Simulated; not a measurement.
Breaking the Te1–F2 bond in FHOTe (SMILES O[Te]F) (multiplicity 1 held, fragments rigid). Energies count from the point at 1.925 Å.
Geometry at that point (charge 0, multiplicity 1):
```xyz
4

Te     0.1195     0.0429     0.3093
F     -1.0755     1.1330    -0.7345
O      0.3087    -1.4058    -0.9812
H      0.9930    -1.1827    -1.6249
```

R- and RO- levels are restricted; in cc, def2 and unpolarised 6-31G sets they are followed outwards from rest. Unrestricted levels (U-) break spin symmetry where that is lower. Curves can end on different states.

Frozen-core correlation. Filled d and f shells under p-block atoms count as core.

The values were computed with Gaussian orbitals. Values without a source in brackets are computed. In def2 rows elements past Kr take small-core potentials, without spin–orbit coupling.

### Question
One of these levels gives -27.59 kcal/mol for the energy at R = 6.160 Å. Which?
A. R-SCS-MP2/def2-SVP
B. R-HF/def2-SVP
C. U-MP2/def2-SVP
D. R-CCSD(T)/def2-SVP

### Answer
D, R-CCSD(T)/def2-SVP. The others give 181.20 (R-HF/def2-SVP), 81.46 (U-MP2/def2-SVP), 36.00 (R-SCS-MP2/def2-SVP). The negative value is a failure of restricted CCSD(T), not the bond's true energy: on a closed-shell reference the perturbative triples grow far too large as the bond breaks, so the curve turns over and falls below the bonded minimum.

Doubts at one or more of the structures used: a restricted determinant that unrestricted orbitals would lower (R-HF/def2-SVP, R-SCS-MP2/def2-SVP, R-CCSD(T)/def2-SVP); a spin-contaminated determinant (U-MP2/def2-SVP); other coupled-cluster roots lie near (R-CCSD(T)/def2-SVP); T1 above 0.05 (R-CCSD(T)/def2-SVP).
